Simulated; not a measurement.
Series W(N)X3: LDA (SPW92)/def2-TZVP single points on relaxed structures, gas phase. Core potentials for W, no spin–orbit coupling. Binding counts from free atoms in the multiplicity of their measured ground term, without zero-point energy. Names give formal oxidation states. The structures are stationary points that may keep the symmetry of their start. Remarks come from the PBE and PBE0 runs and from stability tests at other levels; not every state was tested.

```
             species  atoms    state          geometry  HOMO (eV)  LUMO (eV)  gap (eV)  binding per atom (eV)  point group (within 0.1 Å)                        remarks
                WNF3      5  singlet  PBE0-D4/def2-SVP      -8.06      -3.75      4.31                   5.82                         C3v  restricted SCF unstable in HF
    WN(NH2)3 (WN4H6)     11  singlet  PBE0-D4/def2-SVP      -5.90      -1.20      4.69                   4.62                         C3v                              –
WN(NMe2)3 (C6H18N4W)     29  singlet   PBE-D4/def2-SVP      -4.92      -1.23      3.69                   4.70                         C3v  restricted SCF unstable in HF
```

**Question.** Estimate the rows for WN(OH)3 (WNO3H3) (singlet, r2SCAN-D4/def2-SVP geometry).

**Answer.** 
```tsv
species	atoms	state	geometry	HOMO (eV)	LUMO (eV)	gap (eV)	binding per atom (eV)	point group (within 0.1 Å)	remarks
WN(OH)3 (WNO3H3)	8	singlet	r2SCAN-D4/def2-SVP	-6.94	-2.05	4.89	5.31	C3v	restricted SCF unstable in HF
```

The gap (eV) runs from 3.69 (WN(NMe2)3) to 4.89 (WN(OH)3).

Timing: 12 of the runs behind this (inputs of 5 to 29 atoms) took 0.55 to 52 s of wall time each (median 2.5 s), on 2 to 4 threads of AMD EPYC 7R13 or Arm Neoverse V2, plus one NVIDIA H100 GPU for 3 of the runs. The hosts and some GPUs were shared, so the times are rough. The program was a development build.
